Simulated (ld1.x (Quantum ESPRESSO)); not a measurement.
# lanthanum: RRKJ pseudisation with PBEsol, fully relativistic reference atom.

ld1.x (Quantum ESPRESSO) 7.5 input, shortened:

```
&input
   title='La', zed=57., rel=2, dft='PBESOL', iswitch=3,
   config='[Xe] 4f0 5d1 6s2 6p0', rel_dist='average'
 /
 &inputp
   pseudotype=2, tm=.false., rho0=0.005, lloc=-1, rcloc=2.50,
   nlcc=.true., rcore=0.90
 /
4
5S  1  0   2.00   0.00  1.75  1.75  0.0
5P  2  1   6.00   0.00  2.45  2.45  0.0
5D  3  2   1.00   0.00  3.50  3.50  0.0
4F  4  3   0.00   0.00  1.30  1.30  0.0
 &test
   configts(1)='4f0 5s2 5p6 5d1 6s2 6p0'
 /
```

Open shells are filled in proportion to 2j + 1 (rel_dist='average').

Occupied shells without a wave of their own: 6s. They enter only through the test configuration that unscreens the potential, and ld1.x also counts them in the model core charge.

All-electron outer shells of the reference configuration (PBEsol, scalar-relativistic, ld1.x):

| shell | level (eV) | outermost node (bohr) | outermost maximum (bohr) |
| --- | --- | --- | --- |
| 4p | -199.76 | 0.34 | 0.63 |
| 4d | -103.77 | 0.32 | 0.68 |
| 5s | -38.95 | 0.77 | 1.41 |
| 5p | -22.40 | 0.83 | 1.58 |
| 4f | -4.39 | – | 0.75 |
| 6s | -3.70 | 1.86 | 3.79 |
| 5d | -3.10 | 0.95 | 2.21 |
| 6p | -1.34 | 2.21 | 4.93 |

Results:

* Configuration tests: 1 of 7 tests not solved or not reliable; not counted: 4f1 5s2 5p6 5d0 6s2 6p0 (solver errors, printed error -39.6 eV)

A Bessel basis up to 400 Ry misses an occupied level by 0.06 Ry, so cutoffs and ghosts were not judged. ld1.x takes every shell without a wave as core, so the model core holds the 6s electrons as well and exchange and correlation see them twice. This cancels in the reference configuration, but the file is broken for other ones, and its errors say nothing about a proper core correction.

Generation and tests took about 3.1 s on one core of a shared server CPU.
